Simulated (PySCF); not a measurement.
PySCF input (M06-2X/def2-TZVPD):

```python
from pyscf import gto, scf, dft

mol = gto.M(
    atom='''
    S     0.00279099   -0.00357806   -0.38524496
    S    -0.01083780    0.01389409    1.49596065
    O     1.19567230    0.33772522   -1.10534421
    O    -1.17957868   -0.35835730   -1.11608717
    ''',
    basis='def2-tzvpd',
    charge=0,
    spin=0,
    verbose=4,
)

mf = dft.RKS(mol, xc='m062x').density_fit(auxbasis='def2-universal-jkfit')
mf.grids.level = 4
mf.conv_tol = 1e-9
mf.max_cycle = 100
mf.max_memory = 1500
mf.kernel()
if not mf.converged:
    mf = mf.newton()
    mf.kernel(mf.make_rdm1())
mf.analyze()
```

Output:

```
PySCF version 2.14.0

[INPUT] verbose = 4
[INPUT] num. atoms = 4
[INPUT] num. electrons = 48
[INPUT] charge = 0
[INPUT] spin (= nelec alpha-beta = 2S) = 0
[INPUT] symmetry False subgroup None
[INPUT] Mole.unit = angstrom
[INPUT] Symbol           X                Y                Z      unit          X                Y                Z       unit  Magmom
[INPUT]  1 S      0.002790990000  -0.003578060000  -0.385244960000 AA    0.005274206716  -0.006761553457  -0.728007465269 Bohr   0.0
[INPUT]  2 S     -0.010837800000   0.013894090000   1.495960650000 AA   -0.020480473793   0.026256024850   2.826955921626 Bohr   0.0
[INPUT]  3 O      1.195672300000   0.337725220000  -1.105344210000 AA    2.259493181729   0.638208171158  -2.088797830274 Bohr   0.0
[INPUT]  4 O     -1.179578680000  -0.358357300000  -1.116087170000 AA   -2.229080647576  -0.677197151739  -2.109099082441 Bohr   0.0

nuclear repulsion = 227.066649009455
number of shells = 60
number of NR pGTOs = 254
number of NR cGTOs = 172
basis = def2-tzvpd
ecp = {}

******** <class 'pyscf.df.df_jk.DFRKS'> ********
method = DFRKS
initial guess = minao
damping factor = 0
level_shift factor = 0
DIIS = <class 'pyscf.scf.diis.CDIIS'>
diis_start_cycle = 1
diis_space = 8
diis_damp = 0
SCF conv_tol = 1e-09
SCF conv_tol_grad = None
SCF max_cycles = 100
direct_scf = False
XC library pyscf.dft.libxc version 7.1.2
    S. Lehtola, C. Steigemann, M. J. T. Oliveira, and M. A. L. Marques,  SoftwareX 7, 1–5 (2018)
XC functionals = m062x
    Y. Zhao and D. G. Truhlar,  Theor. Chem. Acc. 120, 215 (2008)
    Y. Zhao and D. G. Truhlar,  Theor. Chem. Acc. 120, 215 (2008)
radial grids:
    Treutler-Ahlrichs [JCP 102, 346 (1995); DOI:10.1063/1.469408] (M4) radial grids

becke partition: Becke, JCP 88, 2547 (1988); DOI:10.1063/1.454033
pruning grids: <function nwchem_prune>
grids dens level: 4
symmetrized grids: False
atomic radii adjust function: <function treutler_atomic_radii_adjust>
small_rho_cutoff = 0
Set gradient conv threshold to 3.16228e-05
Initial guess from minao.
tot grids = 113904
******** <class 'pyscf.df.df.DF'> ********
auxbasis = def2-universal-jkfit
init E= -947.891836820039
  HOMO = -0.319918182912479  LUMO = -0.133279279309242  gap/eV = 5.07870
cycle= 1 E= -946.606768815988  delta_E= 1.29  |g|= 0.965  |ddm|= 2.05
  HOMO = -0.346974752777662  LUMO = -0.128571513359261  gap/eV = 5.94305
cycle= 2 E= -946.349227544701  delta_E= 0.258  |g|= 1.58  |ddm|= 1.47
  HOMO = -0.354163556243789  LUMO = -0.0983658116447085  gap/eV = 6.96061
[...]
cycle= 11 E= -946.786724507142  delta_E= -1.22e-10  |g|= 3.67e-06  |ddm|= 3.08e-05
  HOMO = -0.360719683620101  LUMO = -0.0892355309870577  gap/eV = 7.38746
Extra cycle  E= -946.786724507138  delta_E= 3.87e-12  |g|= 5.11e-06  |ddm|= 5.85e-06
converged SCF energy = -946.786724507138
**** SCF Summaries ****
Total Energy =                        -946.786724507138274
Nuclear Repulsion Energy =             227.066649009454892
One-electron Energy =                -1756.541095546023598
Two-electron Energy =                  582.687722029430461
Two-electron Coulomb Energy =          651.228173718759535
DFT Exchange-Correlation Energy =      -68.540451689329089
HOMO-LUMO gap [eV] =                     7.387460075610343
**** MO energy ****
MO #1   energy= -90.1510393296356  occ= 2
MO #2   energy= -89.9596111891417  occ= 2
MO #3   energy= -19.70206151993    occ= 2
MO #4   energy= -19.7020348199831  occ= 2
MO #5   energy= -8.48455923625125  occ= 2
MO #6   energy= -8.31807127352247  occ= 2
MO #7   energy= -6.40745646857885  occ= 2
MO #8   energy= -6.40348786824873  occ= 2
MO #9   energy= -6.40322669752048  occ= 2
MO #10  energy= -6.23829774599836  occ= 2
MO #11  energy= -6.2340376807334   occ= 2
MO #12  energy= -6.2315513586668   occ= 2
MO #13  energy= -1.29886051881302  occ= 2
MO #14  energy= -1.19548131825609  occ= 2
MO #15  energy= -0.927228563925794 occ= 2
MO #16  energy= -0.699785482633466 occ= 2
MO #17  energy= -0.609917930889254 occ= 2
MO #18  energy= -0.598525863946657 occ= 2
MO #19  energy= -0.592648716165958 occ= 2
MO #20  energy= -0.470584797181308 occ= 2
MO #21  energy= -0.467855674625277 occ= 2
MO #22  energy= -0.46602677814998  occ= 2
MO #23  energy= -0.383464273485478 occ= 2
MO #24  energy= -0.360719683620101 occ= 2
MO #25  energy= -0.0892355309870577 occ= 0
MO #26  energy= -0.0555677111192082 occ= 0
MO #27  energy= 0.0164819063188723 occ= 0
MO #28  energy= 0.0236285294802947 occ= 0
MO #29  energy= 0.0277545790756665 occ= 0
MO #30  energy= 0.0319606524585912 occ= 0
MO #31  energy= 0.045176561173475  occ= 0
MO #32  energy= 0.0467526108714699 occ= 0
MO #33  energy= 0.055483022378534  occ= 0
MO #34  energy= 0.0886275968081812 occ= 0
MO #35  energy= 0.0935335571185972 occ= 0
MO #36  energy= 0.103790954716303  occ= 0
MO #37  energy= 0.123561100729186  occ= 0
MO #38  energy= 0.125205514502276  occ= 0
MO #39  energy= 0.152146071686564  occ= 0
MO #40  energy= 0.155241862459511  occ= 0
MO #41  energy= 0.155615869959021  occ= 0
MO #42  energy= 0.159590601843124  occ= 0
MO #43  energy= 0.169856333749346  occ= 0
MO #44  energy= 0.180913788711376  occ= 0
MO #45  energy= 0.185372186527767  occ= 0
MO #46  energy= 0.219785219852082  occ= 0
MO #47  energy= 0.242478679953984  occ= 0
MO #48  energy= 0.257110581113868  occ= 0
MO #49  energy= 0.267817450654632  occ= 0
MO #50  energy= 0.287647648756079  occ= 0
MO #51  energy= 0.288528660031727  occ= 0
MO #52  energy= 0.298113361002161  occ= 0
MO #53  energy= 0.332455123001504  occ= 0
MO #54  energy= 0.341497605917335  occ= 0
MO #55  energy= 0.346158704531399  occ= 0
MO #56  energy= 0.397646350345034  occ= 0
MO #57  energy= 0.408465042756097  occ= 0
MO #58  energy= 0.424217129645004  occ= 0
MO #59  energy= 0.432563841361085  occ= 0
MO #60  energy= 0.433020558840045  occ= 0
MO #61  energy= 0.465882628256489  occ= 0
MO #62  energy= 0.4815623468241    occ= 0
MO #63  energy= 0.501264568291726  occ= 0
MO #64  energy= 0.501551709876317  occ= 0
MO #65  energy= 0.507318412881126  occ= 0
MO #66  energy= 0.543736751603828  occ= 0
MO #67  energy= 0.545225504162602  occ= 0
MO #68  energy= 0.550742637772615  occ= 0
MO #69  energy= 0.567302408154902  occ= 0
MO #70  energy= 0.578742346704592  occ= 0
MO #71  energy= 0.595828554242291  occ= 0
MO #72  energy= 0.640297943225363  occ= 0
MO #73  energy= 0.640320273889176  occ= 0
MO #74  energy= 0.662840558914145  occ= 0
MO #75  energy= 0.689450483931112  occ= 0
MO #76  energy= 0.689891225844305  occ= 0
MO #77  energy= 0.690516025463242  occ= 0
MO #78  energy= 0.710026710212116  occ= 0
MO #79  energy= 0.831728061163938  occ= 0
MO #80  energy= 0.836108651190844  occ= 0
MO #81  energy= 0.842441353430481  occ= 0
MO #82  energy= 0.866541664736159  occ= 0
MO #83  energy= 0.869522194704046  occ= 0
MO #84  energy= 0.884764113389365  occ= 0
MO #85  energy= 0.952576594550528  occ= 0
MO #86  energy= 0.964872842896574  occ= 0
MO #87  energy= 1.02212137348673   occ= 0
MO #88  energy= 1.0930453566364    occ= 0
MO #89  energy= 1.09739320463801   occ= 0
MO #90  energy= 1.17306779965613   occ= 0
MO #91  energy= 1.38486119266512   occ= 0
MO #92  energy= 1.43123062856169   occ= 0
MO #93  energy= 1.48133367978298   occ= 0
MO #94  energy= 1.51923190279078   occ= 0
MO #95  energy= 1.55110053088336   occ= 0
MO #96  energy= 1.58547590726546   occ= 0
MO #97  energy= 1.60344330521704   occ= 0
MO #98  energy= 1.60951229432541   occ= 0
MO #99  energy= 1.61932986739078   occ= 0
MO #100 energy= 1.62883266508615   occ= 0
MO #101 energy= 1.64021429930202   occ= 0
MO #102 energy= 1.65433668133045   occ= 0
MO #103 energy= 1.66469339974126   occ= 0
MO #104 energy= 1.67640045310416   occ= 0
MO #105 energy= 1.67734400615142   occ= 0
MO #106 energy= 1.69290053654696   occ= 0
MO #107 energy= 1.77408747286438   occ= 0
[...]
```
